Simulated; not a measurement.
Q: All-electron calculation, scalar-relativistic Kohn-Sham, exchange-only LDA, spin-polarised, spherical densities, finite nucleus; open shells are filled with parallel spins first (spin-orbit coupling, left out, can overturn this in heavy ions); Fermi nuclear charge, rms radius of each element as measured or else 0.836 A^(1/3) + 0.57 fm. Program: a radial shooting solver on a logarithmic mesh with Libxc functionals. Response by self-consistent Sternheimer equations with the Hartree and adiabatic exchange-only LDA kernel, the relativistic mass of each level held fixed and spin-orbit coupling left out. For heavy and open-shell atoms this level of theory can miss by tens of per cent. Rank Rb, Rh+, H, Eu+, Cm, Ru (NIST ground configurations) by static dipole polarisability, largest first.

A: Rb 327.9, Cm 144.9, Eu+ 76.89, Ru 61.60, Rh+ 15.30, H 6.436 bohr^3.

Run times: 6 timed runs behind this took 0.12 to 4.4 s of wall time each (median 2.1 s), on one thread (processor not recorded).
